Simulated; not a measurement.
The gradient vanishes at this geometry of GeF2(CH3)2.

```xyz
11

Ge    -0.4408     0.0000    -0.3869
C     -0.8431     0.0000     1.4979
H     -1.9251     0.0000     1.6300
H     -0.4252    -0.8887     1.9723
H     -0.4252     0.8887     1.9723
C      1.3821     0.0000    -1.0271
H      2.0890     0.0000    -0.1969
H      1.5469    -0.8884    -1.6371
H      1.5469     0.8884    -1.6371
F     -1.2528     1.3636    -1.0937
F     -1.2528    -1.3636    -1.0937
```
Charge 0, spin multiplicity 1.

**Question.** Is this stationary point a minimum or a saddle point for PBE0/def2-TZVP, restricted as run? Give the evidence from the Hessian.

**Answer.** First-order saddle, 96i cm⁻¹. Vibrational wavenumbers (cm⁻¹): 96i, 102, 162, 181, 195, 242 (the lowest ones). The lowest imaginary mode moves mainly H8, H9, H7. Stepping along it and relaxing lowers the energy by 2.32 kJ/mol: the bonds are kept, in a shape that is four-coordinate with largest angles of 121° and 108° (that point against this one: another conformation, C–Ge–C–H torsions 60/180° against 0/60/120/180°), and the point group is then C2v (minimum).
